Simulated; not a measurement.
Species: the chromium ion Cr2+. Configuration: [Ar] 3d4 (the NIST ground configuration).

Method: non-relativistic Kohn-Sham, TASK exchange with Perdew-Wang LDA correlation, spin-polarised, spherical densities, point nucleus; open shells are filled with parallel spins first; meta-GGA in the generalised Kohn-Sham scheme; computed with a radial shooting solver on a logarithmic mesh with Libxc functionals.

Energy parts (hartree):
total: -1043.13250
kinetic: 1041.81005
electron-nucleus: -2462.52536
Hartree: 425.37255
exchange-correlation: -47.78975

Orbitals (lengths in bohr, moments of r in powers of bohr; r(max) is where P^2 peaks):
| orbital | occ. | eigenvalue (hartree) | <1/r> | r(max) | <r^2> |
|---|---|---|---|---|---|
| 1s down | 1 | -216.0018 | 23.49 | 0.04226 | 0.005551 |
| 1s up | 1 | -215.9990 | 23.49 | 0.04226 | 0.005551 |
| 2s up | 1 | -25.32348 | 4.983 | 0.2463 | 0.1039 |
| 2s down | 1 | -25.22352 | 4.999 | 0.2460 | 0.1032 |
| 2p up | 3 | -21.61134 | 4.919 | 0.1989 | 0.08415 |
| 2p down | 3 | -21.54057 | 4.934 | 0.1986 | 0.08340 |
| 3s up | 1 | -3.63800 | 1.550 | 0.7849 | 0.9575 |
| 3s down | 1 | -3.41779 | 1.537 | 0.7868 | 0.9648 |
| 3p up | 3 | -2.58114 | 1.427 | 0.8012 | 1.088 |
| 3p down | 3 | -2.36026 | 1.415 | 0.8046 | 1.096 |
| 3d up | 4 | -0.89329 | 1.117 | 0.8178 | 1.722 |

The highest occupied level is 3d up at -24.308 eV. The spin density at the nucleus is -1.080 e/bohr^3 (1s 0.068, 2s -2.436, 3s 1.288), a Fermi contact field of -56.6 T. For comparison, the ionisation energy in NIST's Atomic Spectra Database is 30.96 eV (measured). In exact Kohn-Sham theory the highest level is minus the ionisation energy, but local and semilocal functionals leave it too shallow, through self-interaction and a potential that decays too fast; potentials with the right tail come closer. Summed over all electrons, <r^2> = 16.08 bohr^2, which gives a Langevin (diamagnetic) susceptibility term of -12.7 x 10^-6 cm^3/mol. Virial ratio -V/T = 2.00127. The density falls to 0.001 e/bohr^3 at r = 2.99 bohr. The electron density at the nucleus is 9301 e/bohr^3.

Empty levels of this run are not shown, since the potential may be unsettled where no density lies.

Run time: the run behind this took 0.14 s on one thread (processor not recorded).
